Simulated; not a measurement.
Species: C3H5N, charge 0, singlet. C3H5N (SMILES C#CCN).
B3LYP-D3(BJ)/def2-TZVP minimum from the program:
```
C
H 1 1.0927
H 1 1.0927 2 106.13
N 1 1.4655 2 108.28 3 -116.06
H 4 1.0140 1 109.79 2 -64.33
H 4 1.0140 5 106.44 1 118.77
C 1 1.4662 2 109.18 3 117.56
C 7 1.2008 2 151.57 1 -176.31
H 8 1.0622 2 161.71 1 -177.65
```

Quantity: atomisation energy (electronic, to ground-state atoms), in kcal/mol. Radicals and triplets start from unrestricted determinants; spin-orbit coupling is neglected. CBS(X,Y): correlation extrapolated as X^-3, Hartree-Fock from the larger set. A bracket is a step between two methods taken in the basis named. The functionals are non-relativistic, so their misses hold any scalar relativity. Double hybrids freeze cores in their MP2 part. '+ core + X2C': CCSD(T) terms for core correlation (cc-pwCVTZ) and scalar relativity (cc-pVTZ-DK). For partners of very few electrons the exact lower level stands in for a higher one.

CCSD(T)/CBS(cc-pVTZ,cc-pVQZ) + [CCSDT(Q) - CCSD(T)]/cc-pVDZ + core + X2C gives 870.4 kcal/mol.

Problem. What does PBE/def2-TZVPD give here, and how do the other levels compare?

Solution. PBE gives 892.6 kcal/mol, 22.2 kcal/mol above it. Differences of the others: r2SCAN/def2-TZVPD -5.2; PBE0/def2-TZVPD 1.4; B2PLYP/def2-TZVPD -10.0; CCSD(T)/CBS(cc-pVTZ,cc-pVQZ) + core + X2C -0.8 kcal/mol. Nearer than PBE: r2SCAN/def2-TZVPD, PBE0/def2-TZVPD, B2PLYP/def2-TZVPD, CCSD(T)/CBS(cc-pVTZ,cc-pVQZ) + core + X2C.
